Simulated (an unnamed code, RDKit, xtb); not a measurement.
Species: C₃H₂O, net charge 0, singlet state. SMILES: C#CC=O

Atoms: C1, C2, C3, O4, H5, H6. Bonds: C1-C2, C1-H5, C2-C3, C3-O4, C3-H6.

Optimised bond lengths (Å) and angles (degrees) at several levels: MMFF94 with RDKit; UFF with RDKit; GFN1-xTB with xtb; GFN2-xTB with xtb; B3LYP-D3(BJ)/def2-TZVP with the unnamed code.

| coordinate | MMFF94 | UFF | GFN1-xTB | GFN2-xTB | B3LYP-D3(BJ)/def2-TZVP |
|---|---|---|---|---|---|
| C1-C2 | 1.201 | 1.205 | 1.204 | 1.202 | 1.202 |
| C1-H5 | 1.066 | 1.058 | 1.059 | 1.051 | 1.063 |
| C2-C3 | 1.442 | 1.435 | 1.445 | 1.431 | 1.445 |
| C3-O4 | 1.222 | 1.258 | 1.198 | 1.200 | 1.206 |
| C3-H6 | 1.101 | 1.081 | 1.110 | 1.109 | 1.105 |
| C2-C1-H5 | 179.4 | 180.0 | 179.8 | 179.4 | 178.9 |
| C1-C2-C3 | 180.0 | 180.0 | 178.5 | 179.6 | 177.5 |
| C2-C3-O4 | 121.0 | 120.0 | 124.9 | 125.5 | 123.9 |
| C2-C3-H6 | 115.7 | 120.0 | 112.4 | 112.3 | 114.5 |
| O4-C3-H6 | 123.3 | 120.0 | 122.7 | 122.2 | 121.6 |
